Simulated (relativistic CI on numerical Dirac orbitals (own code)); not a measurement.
# One change at a time: Ds⁹⁹⁺

Base calculation: Dirac-Coulomb-Breit CI, separate exchange-only KLI orbitals for each configuration, model QED, unscaled Slater integrals.

Configurations in the expansion (outside the closed core [Ne]): 3s, 3p, 3d, 4s, 4p, 4d, 4f, 5s, 5p, 5d, 5f, 5g, 6s, 6p, 6d, 7s, 7p. Levels of other configurations are missing.

Variants: (1) QED terms removed. Shifts of the energy above 3s 2S_1/2, in eV, for the lowest level and the first level of each name with at least 55 % of one term (blank where a level changes its place among those of its configuration and J or its character, or is not in the variant):

```csv
Level,Base,Δ(1)
3s 2S_1/2,0.0,0.0
3p 2P°_1/2,299.4,+18.4
3p 2P°_3/2,3079.4,+19.3
3d 2D_3/2,3384.1,+25.3
3d 2D_5/2,3901.4,+24.4
4s 2S_1/2,9054.4,+15.2
4p 2P°_1/2,9174.4,+22.6
4p 2P°_3/2,10306.6,+22.8
4d 2D_3/2,10421.5,+25.2
4d 2D_5/2,10645.2,+24.8
4f 2F°_5/2,10697.2,+25.4
4f 2F°_7/2,10795.9,+25.2
5s 2S_1/2,12999.8,+20.3
5p 2P°_1/2,13058.6,+24.0
5p 2P°_3/2,13623.2,+24.0
5d 2D_3/2,13679.2,+25.2
5d 2D_5/2,13794.4,+25.0
5f 2F°_5/2,13820.6,+25.3
5f 2F°_7/2,13871.5,+25.2
5g 2G_7/2,13874.8,+25.3
5g 2G_9/2,13904.6,+25.2
6s 2S_1/2,15055.9,+22.5
```

At this charge energies of transitions that change n are usually good to better than 1 %, and those within a shell (Δn = 0) to a few per cent.

Ionisation energy from the two ground configurations alone: base 19375.9 eV; QED terms removed 19401.4 eV. The NIST ASD value (theoretical) is 19400 eV.

Of two timed runs behind this, the shorter needed 0.34 s of wall time and the longer 1.5 s, on one thread (processor not recorded).
